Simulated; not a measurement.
Mulliken charges of `C[Si](Cl)(Cl)I` from r2SCAN/def2-TZVPP (PBE0-D4/def2-TZVP geometry).

```tsv
atom	x (Å)	y (Å)	z (Å)	charge (e)
C1	-0.718	-0.305	0.714	-0.309
Si2	0.547	0.143	-0.551	0.600
Cl3	2.287	-0.866	-0.196	-0.217
Cl4	-0.111	-0.369	-2.416	-0.217
I5	1.004	2.529	-0.511	-0.147
H6	-0.908	-1.380	0.678	0.096
H7	-1.649	0.230	0.516	0.097
H8	-0.360	-0.039	1.710	0.097
```

**Question.** By hand: the dipole of these point charges (1 e Å = 4.8032 D).

**Answer.** Σ q r = (-0.352, -0.038, 0.372) e Å, of length 0.514 e Å = 2.47 D.

**Question.** How does the dipole of the full density compare? (An estimate is asked.)

**Answer.** The calculation gave: (-0.265, -0.072, 0.270) e Å, 1.85 D; the point charges give 1.34 times that, at 7° from its direction.

Point charges leave out the atoms' own dipoles, such as those of lone pairs, and Mulliken's split depends on the basis, so the two needn't agree.

Wall-clock times of runs on this molecule (8 atoms): PBE0-D4/def2-TZVPP single point, 3.7 s; PBE0-D4/def2-TZVP relaxation, 20 s; PBE0-D4/def2-TZVP vibrational analysis, 96 s. They ran on 4 threads of Intel Xeon Platinum 8581C. The hosts were shared, and the program was a development build.
